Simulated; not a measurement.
Reaction (formal exchange of groups at a Mg–C bond): `[CH3][Mg][O][SiH3]` + `OCF` → `[F][Mg][O][SiH3]` + ethanol

Isolated molecules relaxed with PBE0-D4/def2-TZVP; ΔE leaves out vibrations. CCSD(T)/CBS is the MP2 limit (def2-TZVPP, def2-QZVPP) plus CCSD(T) − MP2 in def2-TZVPP, frozen cores. Functionals use def2-TZVPP. B3LYP here is the variant with VWN-RPA as its local correlation; programs differ in this. HSE06 is defined as in plane-wave codes. For Mg outer-core shells are correlated without core-valence functions, which leaves a few kJ/mol of doubt a bond. Each species was taken in one conformer, which may not be the lowest.

| level | ΔE (kJ/mol) | difference from CCSD(T)/CBS |
| --- | --- | --- |
| LDA (SPW92) | -172.5 | 22.7 |
| PBE-D4 | -178.9 | 16.3 |
| revPBE-D4 | -183.8 | 11.4 |
| BLYP-D4 | -184.8 | 10.4 |
| r2SCAN-D4 | -189.1 | 6.1 |
| B97M-V | -186.4 | 8.8 |
| PBE0-D4 | -184.6 | 10.6 |
| r2SCANh-D4 | -190.1 | 5.1 |
| r2SCAN0-D4 | -191.5 | 3.7 |
| HSE06-D4 | -183.7 | 11.5 |
| BHLYP-D4 | -192.9 | 2.3 |
| ωB97X-V | -190.0 | 5.2 |
| ωB97M-V | -186.4 | 8.8 |
| PBE-QIDH | -193.4 | 1.8 |
| PBE | -177.8 | 17.4 |
| revPBE | -178.9 | 16.3 |
| BLYP | -181.9 | 13.3 |
| r2SCAN | -188.9 | 6.3 |
| B3LYP | -186.4 | 8.8 |
| r2SCANh | -189.9 | 5.3 |
| r2SCAN0 | -191.3 | 3.9 |
| HSE06 | -182.9 | 12.3 |
| BHLYP | -192.1 | 3.1 |
| CAM-B3LYP | -189.1 | 6.1 |
| LC-ωPBE | -195.0 | 0.2 |
| RPA@PBE/def2-TZVPP | -182.0 | 13.2 |
| HF/def2-SVP | -202.9 | -7.7 |
| MP2/def2-SVP | -216.8 | -21.6 |
| CCSD/def2-SVP | -209.6 | -14.4 |
| CCSD(T)/def2-SVP | -207.7 | -12.5 |
| HF/def2-TZVPP | -193.5 | 1.7 |
| MP2/def2-TZVPP | -200.3 | -5.1 |
| SCS-MP2/def2-TZVPP | -198.6 | -3.4 |
| CCSD/def2-TZVPP | -192.4 | 2.8 |
| CCSD(T)/def2-TZVPP | -189.9 | 5.3 |
| MP2/def2-QZVPP | -205.4 | -10.2 |
| SCS-MP2/def2-QZVPP | -204.0 | -8.8 |
| HF/CBS(def2) | -200.1 | -4.9 |
| MP2/CBS(def2) | -205.6 | -10.4 |
| CCSD/CBS(def2) | -197.7 | -2.5 |
| CCSD(T)/CBS | -195.2 | 0 |

Largest T1 diagnostic among the species: 0.012.

From BLYP to BHLYP (50 % exact exchange), in def2-TZVPP and without D4, ΔE moves by −10.2 kJ/mol. Leaving LDA and LC-ωPBE aside and taking each functional with its dispersion term where it has one, the values spread over 14.5 kJ/mol, from PBE-QIDH to PBE-D4. LDA lies +5.3 kJ/mol from PBE without D4.

CCSD(T)/CBS has its own doubt, a few kJ/mol and more with outer-core shells, so smaller differences from it don't rank the levels.

Wall times of runs on species here (6 to 10 atoms): BLYP-D4/def2-TZVPP single point (4 runs), 0.75 to 2.2 s each; PBE-D4/def2-TZVPP single point (4 runs), 0.85 to 3.2 s each; CCSD(T)/def2-SVP single point (4 runs), 0.6 to 4.8 s each; B97M-V/def2-TZVPP single point (4 runs), 2.7 to 8 s each; MP2/def2-QZVPP single point (4 runs), 4.3 to 21 s each; PBE0-D4/def2-TZVP vibrational analysis (4 runs), 24 s to 2.2 min each. They ran on 2 threads (processor not recorded). The program was a development build.
